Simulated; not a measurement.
A set of 12 reactions (isomerisation), with CCSD(T)/CBS values in kJ/mol:

| reaction | ΔE |
| --- | --- |
| `CN(C)CO` → `CCOCN` | -21.1 |
| `O=CS[SiH2]O` → `O=C[SiH](O)S` | 22.4 |
| `OC[CH2][GaH2]` → `[CH3][GaH][CH2]O` | 17.2 |
| `N=C1OC1N` → `N=C=C(N)O` | 40.5 |
| `BOC=N` → `OB1CN1` | -51.3 |
| `CC([SiH3])CO` → `CCO[SiH2]C` | -146.6 |
| `[CH3][AlH][C](=N)[SeH]` → `C/N=C\[Se][AlH2]` | -49.2 |
| `CC1=C[SiH2][SiH2]1` → `C=C1C[SiH]1[SiH3]` | 113.4 |
| `FCC1=CC1` → `C#CCCF` | -82.0 |
| `C[C@H]1[SiH2][Si@@H]1F` → `FC1([SiH3])C[SiH2]1` | 223.9 |
| `C=CCC` → `C=C(C)C` | -14.8 |
| `O=C=C([SiH3])[SiH3]` → `[SiH3]C1=C[SiH2]O1` | 8.7 |

Isolated molecules relaxed with PBE0-D4/def2-TZVP; ΔE leaves out vibrations. CCSD(T)/CBS adds triple-zeta CCSD(T) − MP2 to the extrapolated MP2 energy (def2 sets, frozen cores). This one scheme is used for every species. DFT in def2-TZVPP. B3LYP here is the variant with VWN-RPA as its local correlation; programs differ in this. For Ga, Se outer-core shells are correlated without core-valence functions, which leaves a few kJ/mol of doubt a bond. Scalar relativity is left out up to krypton. Each species was taken in one conformer, which may not be the lowest. Close contacts that the SMILES don't draw, and that count in the energies: Ga···O 2.21 Å in `OC[CH2][GaH2]`.

Task: Give the mean, mean absolute and largest difference (level minus CCSD(T)/CBS, kJ/mol) for: r2SCAN-D4, PBE0-D4, ωB97X-V, ωB97M-V, B2PLYP, PBE, r2SCAN, PBE0, B3LYP, HF/def2-TZVPP, MP2/def2-TZVPP, SCS-MP2/def2-TZVPP, CCSD/def2-TZVPP, SCS-MP2/def2-QZVPP. (Estimate.)

Result: Computed: 
| level | mean | mean absolute | largest |
| --- | --- | --- | --- |
| r2SCAN-D4 | 2.6 | 8.1 | 19.6 |
| PBE0-D4 | 2.3 | 7.2 | 26.3 |
| ωB97X-V | 2.2 | 5.1 | 17.9 |
| ωB97M-V | 0.6 | 4.2 | -11.2 |
| B2PLYP | 0.9 | 4.8 | 18.8 |
| PBE | 2.2 | 10.3 | 26.8 |
| r2SCAN | 2.5 | 8.2 | 19.4 |
| PBE0 | 1.7 | 7.3 | 26.2 |
| B3LYP | -0.7 | 7.5 | 22.1 |
| HF/def2-TZVPP | -0.4 | 12.7 | 32.1 |
| MP2/def2-TZVPP | 3.1 | 5.0 | 14.3 |
| SCS-MP2/def2-TZVPP | 2.4 | 4.2 | 14.2 |
| CCSD/def2-TZVPP | 0.5 | 2.4 | 6.2 |
| SCS-MP2/def2-QZVPP | 1.3 | 3.1 | 9.4 |

The largest T1 diagnostic in the set is 0.016, for `N=C1OC1N` (customary mark 0.02).

CCSD(T)/CBS is a level of theory with its own doubt, and the functionals carry their triple-zeta basis error, so these figures describe this set and don't rank the functionals.

Wall-clock times of runs on species here (8 to 15 atoms): PBE0-D4/def2-TZVPP single point (24 runs), 1.5 to 6.5 s each on 2 to 4 threads, plus one NVIDIA H100 GPU for one of the runs; wB97X-V/def2-TZVPP single point (24 runs), 3.5 to 12 s each on 2 to 4 threads, plus one NVIDIA H100 GPU for one of the runs; MP2/def2-QZVPP single point (23 runs), 8.5 to 39 s each on 2 to 4 threads, plus one NVIDIA H100 GPU for one of the runs; CCSD(T)/def2-TZVPP single point (24 runs), 8.5 s to 15 min each on 2 to 4 threads, plus one NVIDIA H100 GPU for one of the runs. They ran on various AMD EPYC, Arm Neoverse and Intel Xeon processors (where recorded). Some hosts and some GPUs were shared, and the program was a development build.
